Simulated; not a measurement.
Values are calculated unless marked as measured or tabulated.
Species: No3+. Configuration: [Rn] 5f13. Code: a radial shooting solver on a logarithmic mesh with Libxc functionals. Model: Dirac Kohn-Sham, RPBE, spin-unpolarised, spherical densities, point nucleus; open shells fill j = l - 1/2 first.

Spin-orbit splittings of the eigenvalues, e(l+1/2) - e(l-1/2), with zeta = 2 splitting/(2l+1) and mean radii in bohr:

shell  occ.  splitting (eV)  zeta (eV)  <r> j=l-1/2  <r> j=l+1/2
2p        6            6499       4333      0.03802      0.04974
3p        6            1538       1025       0.1168       0.1377
3d       10           289.9      116.0       0.1180       0.1240
4p        6           421.2      280.8       0.2665       0.3060
4d       10           73.68      29.47       0.2991       0.3103
4f       14           20.71      5.917       0.2921       0.2974
5p        6           110.9      73.92       0.5610       0.6435
5d       10           16.25      6.502       0.6999       0.7277
5f       13           2.460     0.7029       0.9940        1.026
6p        6           17.71      11.81        1.320        1.578

Run time: the run behind this took 0.29 s (wall time) on one thread (processor not recorded).
